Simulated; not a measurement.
# Nudged elastic band run: C9Cl

Input file:

```yaml
crystal:
  lattice:
    - [7.398, 0.0, 0.0]
    - [-3.699, 6.406856, 0.0]
    - [0.0, 0.0, 11.0]
  atoms:
    - { symbol: C, position: [0.00015799, -0.00458149, 0.07926203] }
    - { symbol: C, position: [0.22215331, 0.10642125, 0.0792797] }
    - { symbol: C, position: [-0.0011417, 0.32967709, 0.07912242] }
    - { symbol: C, position: [0.22341155, 0.44196237, 0.07924286] }
    - { symbol: C, position: [0.00111385, 0.66429566, 0.07922225] }
    - { symbol: C, position: [0.221197, 0.77436808, 0.07926613] }
    - { symbol: C, position: [0.3322259, -0.00363856, 0.07924033] }
    - { symbol: C, position: [0.55683078, 0.1086753, 0.07910324] }
    - { symbol: C, position: [0.33444556, 0.33096869, 0.07926752] }
    - { symbol: C, position: [0.554553, 0.44102678, 0.07922471] }
    - { symbol: C, position: [0.33349294, 0.66206492, 0.07925959] }
    - { symbol: C, position: [0.55551436, 0.77310495, 0.07922611] }
    - { symbol: C, position: [0.66780345, -0.00232582, 0.07911541] }
    - { symbol: C, position: [0.88787248, 0.10772636, 0.07917597] }
    - { symbol: C, position: [0.66685674, 0.3287221, 0.07908842] }
    - { symbol: C, position: [0.88881871, 0.43970971, 0.07911052] }
    - { symbol: C, position: [0.66554932, 0.66302676, 0.07924557] }
    - { symbol: C, position: [0.89010904, 0.77532814, 0.07924835] }
    - { symbol: Cl, position: [0.59592751, 0.1667652, 0.42866076] }
    - { symbol: Cl, position: [0.8798967, 0.42156993, 0.43018373] }
basis:
  ecutwfc: 420.0
kpoints:
  mp_grid: { grid: [2, 2, 1] }
hamiltonian:
  xc: pbesol
  pseudopotentials: { kind: paw, paw: { folder: soft_1 } }
scf:
  occupations: { method: gaussian, width: 0.05 }
  lower_state_search: "off"
neb:
  images: 3
  f_tol: 0.05
  initial_path: idpp
  max_iterations: 80
  final_atoms:
    - { symbol: C, position: [0.00113678, -0.00232582, 0.07911541] }
    - { symbol: C, position: [0.22120581, 0.10772636, 0.07917597] }
    - { symbol: C, position: [0.00019007, 0.3287221, 0.07908842] }
    - { symbol: C, position: [0.22215204, 0.43970971, 0.07911052] }
    - { symbol: C, position: [-0.00111735, 0.66302676, 0.07924557] }
    - { symbol: C, position: [0.22344237, 0.77532814, 0.07924835] }
    - { symbol: C, position: [0.33349132, -0.00458149, 0.07926203] }
    - { symbol: C, position: [0.55548664, 0.10642125, 0.0792797] }
    - { symbol: C, position: [0.33219163, 0.32967709, 0.07912242] }
    - { symbol: C, position: [0.55674488, 0.44196237, 0.07924286] }
    - { symbol: C, position: [0.33444718, 0.66429566, 0.07922225] }
    - { symbol: C, position: [0.55453033, 0.77436808, 0.07926613] }
    - { symbol: C, position: [0.66555923, -0.00363856, 0.07924033] }
    - { symbol: C, position: [0.89016411, 0.1086753, 0.07910324] }
    - { symbol: C, position: [0.66777889, 0.33096869, 0.07926752] }
    - { symbol: C, position: [0.88788633, 0.44102678, 0.07922471] }
    - { symbol: C, position: [0.66682627, 0.66206492, 0.07925959] }
    - { symbol: C, position: [0.88884769, 0.77310495, 0.07922611] }
    - { symbol: Cl, position: [0.92926084, 0.1667652, 0.42866076] }
    - { symbol: Cl, position: [1.21323003, 0.42156993, 0.43018373] }
  order_check: true
```

Run as:

```bash
$ dft run input.yaml --threads 1 --pin off --max-ram 3072MiB --backend cpu --events-out ev --progress --plain --runs-dir out
```

Output, in part (warnings, iteration lines):

```
NEB end point (image 0): max|allowed force component| = 1.295e-2 eV/Å (the criterion of neb.relax_end_points is 1.000e-2)
NEB end point (image 4): max|allowed force component| = 1.291e-2 eV/Å (the criterion of neb.relax_end_points is 1.000e-2)
NEB iter   1: max|band force component| = 5.958e-1 eV/Å  barrier→ = 0.0280 eV  barrier← = 0.0280 eV  Δτ_max = 0.0828 Å  (103 SCF iters)
NEB iter   2: max|band force component| = 3.365e-1 eV/Å  barrier→ = 0.0041 eV  barrier← = 0.0041 eV  CI = image 2  Δτ_max = 0.2000 Å  (25 SCF iters)
NEB iter   3: max|band force component| = 3.600e-1 eV/Å  barrier→ = -0.0004 eV  barrier← = -0.0004 eV  CI = image 1  Δτ_max = 0.0822 Å  (25 SCF iters)
NEB iter   4: max|band force component| = 2.807e-2 eV/Å  barrier→ = -0.0002 eV  barrier← = -0.0002 eV  CI = image 1  CI's point: of a kind that is not told: the force calls were inconclusive, a negative curvature could not be distinguished from the path's own, the only one lies far off the path, or fixed occupations may fill a level only in part  Δτ_max = 0.0000 Å  (378 SCF iters)
```

The run converged. The highest image is an end point: on this band no image between the ends rises above it. Inner images lie up to 0.007 eV below the lower end, so the ends aren't the lowest states on this path. Limits of this set-up: coarse k mesh, slab without dipole correction, no dispersion correction for a molecule that may bind weakly, PAW files made for another functional.

Final band:

| image | path coordinate (Å) | energy (eV) |
| --- | --- | --- |
| 0 | 0.00 | 0.000 |
| 1 | 0.68 | 0.000 |
| 2 | 1.58 | -0.007 |
| 3 | 2.49 | -0.005 |
| 4 | 3.39 | 0.000 |

Run time: 8 min on 1 thread of Arm Neoverse V1, on a shared host, peak memory 0.86 GiB.
